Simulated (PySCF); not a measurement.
Isomers of C5H13FSi3, mass 176.031 u with the commonest isotopes. Level of theory: PBE0/pcSseg-1 in PySCF (dipole) on a GFN2-xTB geometry, gas phase. One conformer each, none proved a minimum here; rigid rotors.

Question: Order these by rotational constant B, largest first.
A. `[CH3:1][SiH2:2][C:3]1=[CH:4][CH2:5][SiH2:6][C@H:7]1[SiH2:8][F:9]` with C1–Si2–C3–C4 6°, Si6–C7–Si8–F9 -55°, C3–C4–C5–Si6 11°, C4–C5–Si6–C7 -15°, C5–Si6–C7–Si8 -106°, Si2–C3–C7–Si6 167°
B. `[F:1][C@@H:2]1[SiH2:3][CH:4]=[CH:5][SiH2:6][C@@H:7]1[CH2:8][SiH3:9]` with Si6–C7–C8–Si9 168°, F1–C2–Si3–C4 -75°, C2–Si3–C4–C5 -11°, C4–C5–Si6–C7 -16°, C5–Si6–C7–C8 173°
C. `[CH:1]#[C:2][C@H:3]([CH3:4])[CH2:5][SiH2:6][SiH2:7][SiH2:8][F:9]` with C2–C3–C5–Si6 -63°, C3–C5–Si6–Si7 -174°, C5–Si6–Si7–Si8 56°, Si6–Si7–Si8–F9 -43°
D. `[CH3:1][SiH2:2][C:3]1=[CH:4][CH2:5][SiH2:6][SiH2:7][C@@H:8]1[F:9]` with C1–Si2–C3–C4 -1°, C3–C4–C5–Si6 63°, C4–C5–Si6–Si7 -49°, C5–Si6–Si7–C8 1°, Si6–Si7–C8–F9 172°

Answer: D (697.5 MHz), A (675.9 MHz), B (645.8 MHz), C (422.0 MHz).

Question: Order these by out-of-plane moment Σ m c² = (Ia + Ib − Ic)/2, largest first.
A. `[CH3:1][SiH2:2][C:3]1=[CH:4][CH2:5][SiH2:6][SiH2:7][C@@H:8]1[F:9]` with C1–Si2–C3–C4 -1°, C3–C4–C5–Si6 63°, C4–C5–Si6–Si7 -49°, C5–Si6–Si7–C8 1°, Si6–Si7–C8–F9 172°
B. `[CH3:1][SiH2:2][C:3]1=[CH:4][CH2:5][SiH2:6][C@H:7]1[SiH2:8][F:9]` with C1–Si2–C3–C4 6°, Si6–C7–Si8–F9 -55°, C3–C4–C5–Si6 11°, C4–C5–Si6–C7 -15°, C5–Si6–C7–Si8 -106°, Si2–C3–C7–Si6 167°
C. `[F:1][C@@H:2]1[SiH2:3][CH:4]=[CH:5][SiH2:6][C@@H:7]1[CH2:8][SiH3:9]` with Si6–C7–C8–Si9 168°, F1–C2–Si3–C4 -75°, C2–Si3–C4–C5 -11°, C4–C5–Si6–C7 -16°, C5–Si6–C7–C8 173°
D. `[CH:1]#[C:2][C@H:3]([CH3:4])[CH2:5][SiH2:6][SiH2:7][SiH2:8][F:9]` with C2–C3–C5–Si6 -63°, C3–C5–Si6–Si7 -174°, C5–Si6–Si7–Si8 56°, Si6–Si7–Si8–F9 -43°

Answer: C (87.02 u·Å²), A (65.33 u·Å²), B (46.51 u·Å²), D (29.33 u·Å²).

Question: Order these by radius of gyration √(Σ m r²/M), largest first.
A. `[F:1][C@@H:2]1[SiH2:3][CH:4]=[CH:5][SiH2:6][C@@H:7]1[CH2:8][SiH3:9]` with Si6–C7–C8–Si9 168°, F1–C2–Si3–C4 -75°, C2–Si3–C4–C5 -11°, C4–C5–Si6–C7 -16°, C5–Si6–C7–C8 173°
B. `[CH:1]#[C:2][C@H:3]([CH3:4])[CH2:5][SiH2:6][SiH2:7][SiH2:8][F:9]` with C2–C3–C5–Si6 -63°, C3–C5–Si6–Si7 -174°, C5–Si6–Si7–Si8 56°, Si6–Si7–Si8–F9 -43°
C. `[CH3:1][SiH2:2][C:3]1=[CH:4][CH2:5][SiH2:6][C@H:7]1[SiH2:8][F:9]` with C1–Si2–C3–C4 6°, Si6–C7–Si8–F9 -55°, C3–C4–C5–Si6 11°, C4–C5–Si6–C7 -15°, C5–Si6–C7–Si8 -106°, Si2–C3–C7–Si6 167°

Answer: B (2.889 Å), C (2.486 Å), A (2.415 Å).

```tsv
SMILES	point group	Ia (u·Å²)	Ib (u·Å²)	Ic (u·Å²)	κ	μa (D)	μb (D)	μc (D)
C#C[C@H](C)C[SiH2][SiH2][SiH2]F	C1	301.04	1197.60	1439.97	-0.89	0.28	0.68	0.06
F[C@@H]1[SiH2]C=C[SiH2][C@@H]1C[SiH3]	C1	330.69	782.59	939.24	-0.78	0.36	0.24	1.35
C[SiH2]C1=CC[SiH2][SiH2][C@@H]1F	C1	358.17	724.56	952.07	-0.62	1.29	2.04	0.29
C[SiH2]C1=CC[SiH2][C@H]1[SiH2]F	C1	386.80	747.70	1041.48	-0.54	2.01	1.36	0.49
```

Run times: 4 timed runs behind this (PBE0/pcSseg-1 NMR shielding; inputs of 22 atoms) took 67 s to 1.7 min of wall time each, on one thread of various Arm Neoverse and Intel Xeon processors. The hosts were shared with other jobs, which can slow a run.
